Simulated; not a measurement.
Reactions of `C=C(Cl)OC`.

Computed with an electronic-structure code on PBE0-D4/def2-TZVP structures; ΔE is electronic, products minus reactants. CBS: MP2 limit from def2 TZ/QZ plus the TZ coupled-cluster correction, frozen cores. This one scheme is used for every species. Double bonds are as drawn, so ΔE can hold a change between cis and trans. DFT in def2-TZVPP. Triplets are unrestricted, without spin–orbit coupling. Elements past krypton have def2 core potentials. For Br, Cd outer-core shells are correlated without core-valence functions, which leaves a few kJ/mol of doubt a bond. Scalar relativity is left out up to krypton. Each species was taken in one conformer, which may not be the lowest.

| reaction | B2PLYP (kJ/mol) | PBE-D4 (kJ/mol) | CCSD(T)/CBS(def2) (kJ/mol) |
| --- | --- | --- | --- |
| `C=C(Cl)OC` → `OC/C=C/Cl` | -24 | -20 | -29 |
| `C=C(Cl)OC` → `CO/C=C/Cl` | 13 | 15 | 14 |
| `C=C(Cl)OC` → `[CH2]` (triplet) + `C=C(O)Cl` | 386 | 400 | 393 |
| `C=C(Cl)OC` + `[OH][Cd][SH]` → `C[S][Cd][OH]` + `C=C(O)Cl` | -15 | -20 | -17 |
| `C=C(Cl)OC` → `C/C=C(\O)Cl` | -52 | -55 | -56 |
| `C=C(Cl)OC` → `C/C(O)=C/Cl` | -72 | -74 | -75 |
| `C=C(Cl)OC` + HBr → `C=C(Br)OC` + HCl | -3 | -3 | -5 |
| `C=C(Cl)OC` + NH₃ → `C=C(N)OC` + HCl | -32 | -29 | -30 |
| `C=C(Cl)OC` + H₂O → `C=C(O)Cl` + CH₃OH | 12 | 13 | 18 |
| `C=C(Cl)OC` → `ClCC1CO1` | 19 | 14 | 12 |

Largest T1 diagnostic: 0.015, for `[OH][Cd][SH]`.

Wall times of runs on species here (2 to 12 atoms): PBE-D4/def2-TZVPP single point (17 runs), 0.25 to 3.8 s each; CCSD(T)/def2-TZVPP single point (17 runs), 0.25 s to 4.1 min each. They ran on 2 to 4 threads of various AMD EPYC, Arm Neoverse and Intel Xeon processors (where recorded). Some hosts were shared with other jobs. The program was a development build.
